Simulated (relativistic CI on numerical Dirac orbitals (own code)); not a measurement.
**At LXXIV: computed level list**

These numbers are calculated, not measured: Dirac-Coulomb-Breit CI, KLI orbitals optimised for each configuration, model QED, unscaled Slater integrals (own radial code, finite nucleus).

CI space (outside the closed core [Ne]): 3s2, 3s.3p, 3p2, 3s.3d, 3d2, 3p.3d, 3p.4s, 3d.4s, 3s.4s, 3s.4p, 3s.4d, 3s.4f, 3s.5s, 3s.5p, 3s.5d, 4s2. Levels of other configurations are missing.

| No. | Configuration | Term | J | E (eV) | % | Lifetime (s) | jj configuration (%) |
| --- | --- | --- | --- | --- | --- | --- | --- |
| 1 | 3s2 | 1S | 0 | 0.00 | 99 |  | closed (99) |
| 2 | 3s.3p | 3P° | 0 | 175.86 | 100 |  | 3s 3p1/2 (100) |
| 3 | 3s.3p | 3P° | 1 | 195.52 | 70 | 3.64e-11 | 3s 3p1/2 (100) |
| 4 | 3p2 | 3P | 0 | 418.34 | 68 | 5.61e-12 | 3p1/2^2 (99) |
| 5 | 3s.3p | 3P° | 2 | 895.79 | 100 | 5.82e-10 | 3s 3p3/2 (100) |
| 6 | 3s.3p | 1P° | 1 | 940.61 | 70 | 1.07e-13 | 3s 3p3/2 (99) |
| 7 | 3p2 | 1D | 2 | 1115.94 | 51 | 6.86e-13 | 3p1/2 3p3/2 (77) |
| 8 | 3p2 | 3P | 1 | 1120.65 | 100 | 1.46e-13 | 3p1/2 3p3/2 (100) |
| 9 | 3s.3d | 3D | 1 | 1150.57 | 100 | 1.82e-13 | 3s 3d3/2 (100) |
| 10 | 3s.3d | 3D | 2 | 1170.42 | 60 | 9.59e-14 | 3s 3d3/2 (77) |
| 11 | 3s.3d | 3D | 3 | 1308.19 | 100 | 2.03e-12 | 3s 3d5/2 (100) |
| 12 | 3s.3d | 1D | 2 | 1328.59 | 67 | 1.10e-12 | 3s 3d5/2 (97) |
| 13 | 3p.3d | 3F° | 2 | 1339.21 | 75 | 1.43e-11 | 3p1/2 3d3/2 (100) |
| 14 | 3p.3d | 3D° | 1 | 1382.71 | 52 | 1.39e-13 | 3p1/2 3d3/2 (100) |
| 15 | 3p.3d | 3P° | 2 | 1520.58 | 47 | 1.79e-12 | 3p1/2 3d5/2 (100) |
| 16 | 3p.3d | 3F° | 3 | 1524.94 | 49 | 2.39e-12 | 3p1/2 3d5/2 (100) |
| 17 | 3p2 | 3P | 2 | 1848.55 | 65 | 7.40e-14 | 3p3/2^2 (100) |
| 18 | 3p2 | 1S | 0 | 1872.18 | 68 | 7.49e-14 | 3p3/2^2 (99) |
| 19 | 3p.3d | 3D° | 2 | 2076.07 | 52 | 8.39e-14 | 3p3/2 3d3/2 (100) |
| 20 | 3p.3d | 3F° | 3 | 2087.99 | 50 | 8.96e-14 | 3p3/2 3d3/2 (99) |
| 21 | 3p.3d | 3P° | 0 | 2088.17 | 100 | 8.12e-14 | 3p3/2 3d3/2 (100) |
| 22 | 3p.3d | 3P° | 1 | 2088.59 | 57 | 8.21e-14 | 3p3/2 3d3/2 (100) |
| 23 | 3p.3d | 3F° | 4 | 2219.74 | 100 | 1.60e-13 | 3p3/2 3d5/2 (100) |
| 24 | 3p.3d | 3P° | 2 | 2233.62 | 45 | 1.39e-13 | 3p3/2 3d5/2 (100) |
| 25 | 3p.3d | 3D° | 3 | 2255.22 | 65 | 1.38e-13 | 3p3/2 3d5/2 (99) |
| 26 | 3p.3d | 1P° | 1 | 2270.90 | 63 | 1.28e-13 | 3p3/2 3d5/2 (100) |
| 27 | 3d2 | 3F | 2 | 2318.09 | 71 | 9.59e-14 | 3d3/2^2 (100) |
| 28 | 3d2 | 3P | 0 | 2350.96 | 67 | 8.84e-14 | 3d3/2^2 (99) |
| 29 | 3d2 | 3F | 3 | 2470.52 | 100 | 1.79e-13 | 3d3/2 3d5/2 (100) |
| 30 | 3d2 | 3P | 2 | 2484.78 | 50 | 1.67e-13 | 3d3/2 3d5/2 (100) |

Energies count from the lowest computed level; ° marks odd parity; lifetimes are radiative, by E1, M1, E2, M2 decay to levels of this space only; some are left blank where a channel outside the calculation adds to the decay or the decay crosses a small, uncertain gap. Filled j subshells are mostly left out of the jj labels.

The mean weight of the leading LS term, summed over parents, in these 30 levels is 72 %, and that of the leading jj configuration (from the same eigenvectors) 98 %, so jj coupling describes them better and the LS labels are nominal.

At this charge energies of transitions that change n are usually good to better than 1 %, and those within a shell (Δn = 0) to a few per cent.

LS names give the leading component of a level, which can be under half, so a name can repeat, a term be missing and a line seem to break the LS rules.

Cost: the calculation behind this took 0.49 s of wall time on one thread (processor not recorded).
